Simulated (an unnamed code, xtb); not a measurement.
C2H7AlBe: which of two structures lies lower

Structure I: `[BeH][CH2][AlH][CH3]`, a singlet. Structure II: a singlet given by its coordinates. Both are isolated molecules in the gas phase, relaxed with B3LYP-D3(BJ)/def2-SVP; the shapes shown needn't be the lowest conformers.

I (Å):

```csv
atom,x (Å),y (Å),z (Å)
C,-0.3074,-0.8976,1.1117
C,0.1609,2.4888,1.1471
Al,-0.8889,0.9046,0.6569
Be,0.6498,-1.6712,0.0010
H,1.4201,-2.2605,-0.9103
H,0.2555,-0.8532,2.0663
H,-1.2086,-1.5255,1.2653
H,-2.2378,1.0941,-0.1686
H,1.0890,2.2506,1.6922
H,-0.4323,3.1731,1.7804
H,0.4373,3.0714,0.2496
```

II (Å):

```csv
atom,x (Å),y (Å),z (Å)
C,-1.2668,0.3521,1.4843
C,0.2331,0.6559,1.3235
Al,2.8442,-2.4638,0.3260
Be,1.2720,-0.6219,0.9188
H,-1.7007,-0.0594,0.5570
H,-1.4483,-0.3968,2.2742
H,-1.8609,1.2455,1.7473
H,0.6202,1.1230,2.2538
H,0.3717,1.4548,0.5645
H,2.7252,-0.6501,0.7063
H,1.0637,-2.0518,0.6611
```

Close contacts (Å): C1–C2 1.54, C2–Be4 1.70, Al3–Be4 2.49, C1–H5 1.10, C1–H6 1.10, C1–H7 1.10, C2–H8 1.11, C2–H9 1.11, Al3–H10 1.86, Al3–H11 1.86, Be4–H10 1.47, Be4–H11 1.47.

Q: Which of the two would you expect CCSD(T)/def2-TZVP electronic energies to favour?

A: Structure I; the calculation gives E(II) − E(I) = +0.792 eV.

Level by level:

```
                level               geometry  E(II) − E(I) (eV)  departure from the last row (eV)  job, with rough time for the two
B3LYP-D3(BJ)/def2-SVP  B3LYP-D3(BJ)/def2-SVP              +0.708                            −0.085                optimisation, 72 s
         HF/def2-TZVP  B3LYP-D3(BJ)/def2-SVP              +0.906                            +0.114           part of the CCSD(T) run
        MP2/def2-TZVP  B3LYP-D3(BJ)/def2-SVP              +0.984                            +0.192           part of the CCSD(T) run
    CCSD(T)/def2-TZVP  B3LYP-D3(BJ)/def2-SVP              +0.792                                                  single point, 46 s
```

None of the levels shown reverses the order. The largest departure from CCSD(T)/def2-TZVP is that of MP2/def2-TZVP, 0.192 eV. Levels run at GFN2-xTB geometries aren't shown.

With harmonic frequencies from B3LYP-D3(BJ)/def2-SVP (ideal gas, rigid rotor, one conformer each, 600 K, 1 atm): on the last row, ΔE + ΔZPE = +0.922 eV. A mode under 50 cm⁻¹ makes harmonic enthalpies and free energies unreliable, so none is given.

The correlated steps freeze 7 core orbitals; the last core shell of Be is correlated, in a basis made for valence electrons. Programs: unnamed code; the last row on 2 threads of Arm Neoverse V1 on a shared host.
